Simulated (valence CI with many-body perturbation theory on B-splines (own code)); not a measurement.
# Forbidden lines of Pa LXXXV

Calculated by configuration interaction combined with many-body perturbation theory (CI+MBPT): five valence electrons over a frozen Dirac-Fock core [He], radial functions for each j: 11 s, 11 p, 10 d, 8 f, 5 g, 2 h, with the one-electron correlation potential Σ1, the two-electron term Σ2, the three-electron term Σ3, Breit, model QED; selected CI, second order for the rest, scaled by the run's own slope (own B-spline code, finite nucleus).

No measured spectrum was set against this ion. As an estimate, large intervals hold to a few tenths of a per cent, small ones and those within an open d or f shell to about a per cent. Among the levels kept, up to 7300 cm⁻¹ of a level comes from second order outside the variational space, and about a tenth of that is noise between levels of different J, which matters for small intervals.

Lines 51 to 100 of 120 in falling wavelength, among levels below 23011 eV, chosen from the decays that carry over 1 % of a level's rate. Wavelengths and rates use the calculated energies. Electric multipoles are in the length gauge with retardation, E1 and E2 with the static RPA response of the core. M1 uses the relativistic operator with retardation. Weak lines are less certain than strong ones. Lines between different terms over intervals too small for the method are left out, as are lines whose strength nearly cancels.

Levels are named by their leading jj configuration (3d3/2^4 stands for four electrons in 3d with j = 3/2), which in mixed levels can hold well under half, so a name can repeat and another be missing. Letters in brackets count levels of one name in rising energy.

```csv
λ vac (nm),Upper,Lower,Type,A (s⁻¹),Branch %
0.08562,(2s^2 2p1/2 2p3/2 3p3/2) J=5/2 [a],(2s^2 2p1/2 2p3/2^2) J=5/2,E2,7.82e+11,4.1
0.08559,(2s^2 2p1/2 2p3/2 3p3/2) J=1/2 [a],(2s^2 2p1/2 2p3/2^2) J=5/2,E2,9.84e+11,4.7
0.08559,(2s^2 2p3/2^2 3p3/2) J=7/2,(2s^2 2p3/2^3) J=3/2,E2,1.96e+12,6.6
0.08559,(2s^2 2p3/2^2 3p3/2) J=5/2,(2s^2 2p3/2^3) J=3/2,E2,2.04e+12,6.7
0.08558,(2s^2 2p1/2^2 3p3/2) J=3/2,(2s^2 2p1/2^2 2p3/2) J=3/2,E2,4.96e+12,27.1
0.08558,(2s^2 2p3/2^2 3p3/2) J=1/2,(2s^2 2p3/2^3) J=3/2,E2,1.90e+12,6.0
0.08556,(2s^2 2p1/2 2p3/2 3p3/2) J=3/2 [a],(2s^2 2p1/2 2p3/2^2) J=5/2,E2,2.60e+12,12.0
0.08554,(2s^2 2p1/2 2p3/2 3p3/2) J=7/2,(2s^2 2p1/2 2p3/2^2) J=5/2,E2,3.55e+12,16.4
0.08550,(2s^2 2p1/2 2p3/2 3p3/2) J=5/2 [a],(2s^2 2p1/2 2p3/2^2) J=3/2,E2,3.12e+12,16.4
0.08547,(2s^2 2p1/2 2p3/2 3p3/2) J=1/2 [a],(2s^2 2p1/2 2p3/2^2) J=3/2,E2,3.06e+12,14.6
0.08544,(2s^2 2p1/2 2p3/2 3p3/2) J=3/2 [a],(2s^2 2p1/2 2p3/2^2) J=3/2,E2,1.15e+12,5.3
0.08541,(2s^2 2p1/2 2p3/2 3p3/2) J=7/2,(2s^2 2p1/2 2p3/2^2) J=3/2,E2,4.00e+11,1.9
0.08518,(2s^2 2p3/2^2 3p3/2) J=3/2 [a],(2s^2 2p3/2^3) J=3/2,E2,6.52e+12,17.8
0.08511,(2s^2 2p1/2 2p3/2 3p3/2) J=1/2 [b],(2s^2 2p1/2 2p3/2^2) J=5/2,E2,6.64e+12,23.1
0.08499,(2s^2 2p1/2 2p3/2 3p3/2) J=1/2 [b],(2s^2 2p1/2 2p3/2^2) J=3/2,E2,3.35e+12,11.7
0.08497,(2s^2 2p3/2^2 3p3/2) J=3/2 [b],(2s^2 2p3/2^3) J=3/2,E2,4.85e+11,1.6
0.08359,(2s 2p1/2^2 2p3/2 3d5/2) J=9/2,(2s 2p1/2^2 2p3/2^2) J=5/2,M2,4.13e+11,51.7
0.08359,(2s 2p1/2^2 2p3/2 3d5/2) J=9/2,(2s 2p1/2^2 2p3/2^2) J=5/2,E3,2.68e+10,3.4
0.08329,(2s^2 2p1/2 2p3/2 3d5/2) J=9/2,(2s^2 2p1/2 2p3/2^2) J=5/2,M2,4.13e+11,47.7
0.08329,(2s^2 2p1/2 2p3/2 3d5/2) J=9/2,(2s^2 2p1/2 2p3/2^2) J=5/2,E3,2.74e+10,3.2
0.06818,(2s 2p1/2 2p3/2^2 3p3/2) J=7/2 [a],(2s 2p1/2^2 2p3/2^2) J=5/2,E2,1.76e+12,1.7
0.06806,(2s 2p1/2 2p3/2^2 3p3/2) J=1/2 [b],(2s 2p1/2^2 2p3/2^2) J=3/2,E2,3.58e+12,1.8
0.06805,(2s 2p1/2 2p3/2^2 3p3/2) J=9/2,(2s 2p1/2^2 2p3/2^2) J=5/2,E2,1.82e+12,7.6
0.06798,(2s^2 2p1/2 2p3/2 3p3/2) J=5/2 [a],(2s^2 2p1/2^2 2p3/2) J=3/2,E2,1.08e+12,5.7
0.06798,(2s^2 2p1/2 2p3/2 3p3/2) J=5/2 [a],(2s^2 2p1/2^2 2p3/2) J=3/2,M1,2.62e+11,1.4
0.06797,(2s^2 2p1/2 2p3/2 3p3/2) J=1/2 [a],(2s^2 2p1/2^2 2p3/2) J=3/2,E2,2.35e+12,11.2
0.06796,(2s 2p1/2 2p3/2^2 3p3/2) J=7/2 [b],(2s 2p1/2^2 2p3/2^2) J=5/2,E2,2.65e+12,1.0
0.06795,(2s^2 2p3/2^2 3d5/2) J=9/2,(2s 2p1/2^2 2p3/2^2) J=5/2,E2,3.64e+12,17.1
0.06795,(2s^2 2p1/2 2p3/2 3p3/2) J=3/2 [a],(2s^2 2p1/2^2 2p3/2) J=3/2,E2,4.56e+12,21.1
0.06793,(2s 2p1/2 2p3/2^2 3p3/2) J=5/2 [e],(2s 2p1/2^2 2p3/2^2) J=1/2,E2,3.07e+12,1.0
0.06793,(2s^2 2p1/2 2p3/2 3p3/2) J=7/2,(2s^2 2p1/2^2 2p3/2) J=3/2,E2,5.10e+12,23.6
0.06782,(2s^2 2p1/2 2p3/2 3p3/2) J=3/2 [b],(2s^2 2p1/2^2 2p3/2) J=3/2,E2,4.20e+11,2.4
0.06782,(2s^2 2p1/2 2p3/2 3p3/2) J=3/2 [b],(2s^2 2p1/2^2 2p3/2) J=3/2,M1,2.91e+11,1.7
0.06778,(2s^2 2p1/2 2p3/2 3p3/2) J=5/2 [b],(2s^2 2p1/2^2 2p3/2) J=3/2,E2,3.99e+12,19.1
0.06774,(2s^2 2p3/2^2 3p3/2) J=3/2 [a],(2s^2 2p1/2 2p3/2^2) J=1/2,E2,8.23e+11,2.2
0.06771,(2s^2 2p3/2^2 3p3/2) J=7/2,(2s^2 2p1/2 2p3/2^2) J=5/2,E2,2.32e+12,7.9
0.06771,(2s^2 2p3/2^2 3p3/2) J=5/2,(2s^2 2p1/2 2p3/2^2) J=5/2,E2,4.03e+12,13.2
0.06770,(2s^2 2p3/2^2 3p3/2) J=1/2,(2s^2 2p1/2 2p3/2^2) J=5/2,E2,5.90e+12,18.6
0.06766,(2s^2 2p1/2 2p3/2 3p3/2) J=1/2 [b],(2s^2 2p1/2^2 2p3/2) J=3/2,E2,2.56e+12,8.9
0.06763,(2s^2 2p3/2^2 3p3/2) J=7/2,(2s^2 2p1/2 2p3/2^2) J=3/2,E2,4.12e+12,14.0
0.06763,(2s^2 2p3/2^2 3p3/2) J=5/2,(2s^2 2p1/2 2p3/2^2) J=3/2,E2,2.27e+12,7.4
0.06760,(2s^2 2p3/2^2 3p3/2) J=3/2 [b],(2s^2 2p1/2 2p3/2^2) J=1/2,E2,5.51e+12,18.0
0.06745,(2s^2 2p3/2^2 3p3/2) J=3/2 [a],(2s^2 2p1/2 2p3/2^2) J=5/2,E2,4.55e+12,12.4
0.06738,(2s^2 2p3/2^2 3p3/2) J=3/2 [a],(2s^2 2p1/2 2p3/2^2) J=3/2,E2,8.56e+11,2.3
0.06732,(2s^2 2p3/2^2 3p3/2) J=3/2 [b],(2s^2 2p1/2 2p3/2^2) J=5/2,E2,6.87e+11,2.3
0.06650,(2s^2 2p1/2 2p3/2 3d5/2) J=9/2,(2s^2 2p1/2^2 2p3/2) J=3/2,E3,8.16e+10,9.4
0.06634,(2s 2p1/2 2p3/2^2 3p3/2) J=9/2,(2s^2 2p1/2 2p3/2^2) J=5/2,M2,4.10e+11,1.7
0.06592,(2s 2p1/2^2 2p3/2 3d3/2) J=5/2 [a],(2s^2 2p1/2^2 2p3/2) J=3/2,E2,1.64e+13,4.0
0.06589,(2s 2p1/2 2p3/2^2 3d3/2) J=3/2 [a],(2s^2 2p1/2 2p3/2^2) J=3/2,E2,6.02e+12,1.1
0.06588,(2s 2p1/2^2 2p3/2 3d3/2) J=7/2,(2s^2 2p1/2^2 2p3/2) J=3/2,E2,2.75e+13,17.8
```

Time and hardware: the calculation behind this took 2.3 min (wall time) on one thread of Arm Neoverse V1. The host was shared with other jobs, which can slow a run.
